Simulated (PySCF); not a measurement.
CH10GeOSi2

The system: CH10GeOSi2, a small molecule; neutral, singlet. The structure, one conformer, was relaxed in the gas phase by PBE0-D3(BJ)/def2-SVP. No frequency run checks that it is a minimum.

SMILES: O[C]([SiH3])([SiH3])[GeH3]

```xyz
15

C    -0.267    0.095   -0.016
Si    0.549    0.348    1.680
Si   -0.502   -1.736   -0.464
Ge    0.791    0.999   -1.421
O    -1.543    0.766   -0.042
H    -0.410   -0.135    2.725
H     0.820    1.797    1.925
H     1.823   -0.426    1.788
H     0.782   -2.491   -0.341
H    -1.506   -2.315    0.487
H    -1.037   -1.875   -1.852
H     0.946    2.486   -1.059
H     0.058    0.858   -2.766
H     2.179    0.336   -1.509
H    -2.113    0.364    0.625
```
Atoms count from 1 in this order.

Shieldings: GIAO PBE0/pcSseg-1. Shifts are against computed references at the same level: C TMS (σ 184.4 ppm), H TMS (σ 31.27 ppm), Si TMS (σ 352.0 ppm). Core levels by delta-SCF with SCAN, pcX-2 on the ionised atom and pcseg-1 elsewhere, spin-free X2C (2p3/2 is the spin-free 2p value less a third of a first-order spin-orbit splitting); from the vacuum level, for chosen atoms.

Question: Give the NMR and core-level values of the distinct atoms.

Answer: 
```
      atoms          bonded to  σ (ppm)  δ (ppm)  core level (eV)
         C1  1 Ge + 1 O + 2 Si    139.7     44.7        1s 290.98
    Si2 Si3          1 C + 3 H    410.0    -58.0     2p3/2 106.69
        Ge4          1 C + 3 H   1524.9        -                -
         O5          1 C + 1 H    311.6        -        1s 538.64
   H6 H7 H8               1 Si    27.18     4.09                -
 H9 H10 H11               1 Si    27.18     4.09                -
H12 H13 H14               1 Ge    27.06     4.21                -
        H15                1 O    31.89    -0.62                -
```

Values are those of this one static structure, with the three H of a rotating XH3 group averaged; atoms that internal rotation interchanges would show their mean in an NMR spectrum.

Question: By CAM-B3LYP/def2-SVPD (TDDFT singlets, Tamm-Dancoff triplets, ionisation by delta-SCF), where does absorption start, and what does vertical ionisation take?

Answer: The first singlet with intensity lies at 6.95 eV (f 0.008); what lies below it is dark. The lowest singlet lies at 6.13 eV (f 0.001), the strongest of the first 6 at 7.42 eV (f 0.167), the lowest triplet at 5.78 eV; vertical ionisation takes 9.48 eV.

Shieldings and excitations lack spin-orbit coupling, which matters at and next to atoms heavier than Zn.

The 3 runs behind this took 75 s in all, one thread each of AMD EPYC 9R45 96-Core on a shared host, launched as `OMP_NUM_THREADS=1 python cluster_run.py task.json out`.
